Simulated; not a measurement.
Results of a calculation; reference values are marked as such.
Coulomb parameter of the 4d shell of the cadmium ion Cd2+ in the model configuration [Kr] 4d8.5 5s1.5, as a second difference U = [E(n + 0.5) + E(n - 0.5) - 2 E(n)] / (0.5)^2 with all orbitals relaxed. "Bare": the charge of the atom changes with n. "Screened": the 5s shell takes up the change at fixed total charge, which measures U(4d,4d) + U(5s,5s) - 2 U(4d,5s). Level of theory: scalar-relativistic Kohn-Sham, PBE, spin-unpolarised, spherical densities, point nucleus (a radial shooting solver on a logarithmic mesh with Libxc functionals). Estimate both.

Answer. U(bare) = 15.230 eV, U(screened by 5s) = 2.687 eV, against the Slater integral F0(4d,4d) = 20.609 eV with frozen orbitals.

Run times: 5 timed runs behind this needed 0.16 to 0.18 s of wall time each (median 0.17 s), on one thread (processor not recorded).
